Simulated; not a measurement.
Saddle point of CH6BNS, closed shell (CH₆BNS ([CH3][B]([NH2])[SH]) → CH₃BS ([CH3][B][S]) + NH₃ (still joined by a long B–N bond); bonds formed: N2–H4; bonds broken: S3–H4; bonds weakened to dative contacts: B1–N2), PBE0-D4/def2-TZVP structure:

```csv
atom,x (Å),y (Å),z (Å)
B1,-0.3800,0.2025,-0.1847
N2,0.8622,-0.0821,-1.0705
S3,-1.4953,0.9443,-1.3176
H4,-0.0429,0.4961,-1.8967
C5,-0.4417,-0.1554,1.3313
H6,1.7074,0.4237,-0.8228
H7,1.1010,-1.0611,-1.1967
H8,-0.2872,-1.2304,1.4823
H9,-1.3889,0.1199,1.7943
H10,0.3656,0.3424,1.8812
```

Energies are electronic, without zero-point energy. Barriers and step energies count from the start structure reached by relaxing down the imaginary mode; all methods use the PBE0-D4 structures, on which another method's saddle can fall below an end. Basis: def2-TZVPP, with def2-QZVPP for the basis limit; cores frozen in the correlated methods. B3LYP uses VWN-RPA correlation. Extrapolation: Hartree–Fock as exp(−7.88 √X), correlation as X^−2.97.

| method | barrier (eV) | step energy (eV) |
| --- | --- | --- |
| SPW92 | 1.482 | 1.061 |
| PBE-D4 | 1.620 | 1.060 |
| BLYP-D4 | 1.775 | 1.103 |
| r2SCAN-D4 | ? | 1.107 |
| B97M-V | 1.865 | 1.099 |
| PBE0-D4 | 1.791 | 1.113 |
| B3LYP-D4 | ? | 1.149 |
| r2SCAN0-D4 | 1.876 | 1.137 |
| BHLYP-D4 | 2.114 | 1.211 |
| CAM-B3LYP-D4 | 1.983 | 1.206 |
| wB97X-V | 1.971 | 1.190 |
| wB97M-V | 1.922 | 1.144 |
| B2PLYP | 1.902 | 1.119 |
| PBE-QIDH | 1.881 | 1.116 |
| RPA on PBE | ? | 1.114 |
| HF | 2.473 | 1.275 |
| MP2 | 1.833 | 1.066 |
| CCSD | 2.035 | 1.146 |
| CCSD(T) | 1.915 | 1.095 |

Task: Fill in the withheld barriers. (An estimate is asked for; the value comes from the calculation.)

Result: Computed: r2SCAN-D4 1.764; RPA on PBE 1.890; B3LYP-D4 1.904 eV. Each is the energy of the saddle less that of the start structure, by the same method.

For comparison, the barrier by CCSD(T) at an estimated basis limit (MP2 extrapolated from triple and quadruple zeta, plus CCSD(T) − MP2 in triple zeta) is 1.907 eV.

No T1 diagnostic of these runs exceeds 0.016.

Labels in which every atom is bracketed show which atoms are joined, not bond orders.

For scale, one of the runs: CCSD(T)/def2-TZVPP, 219 basis functions, launched by `dft run in.yaml --threads 4 --pin off --events-out ev --progress --plain --max-ram 9574MiB`. The run took 66 s on 4 CPU threads of an Intel Xeon (shared host), with 3.4 GiB of host memory at its peak.
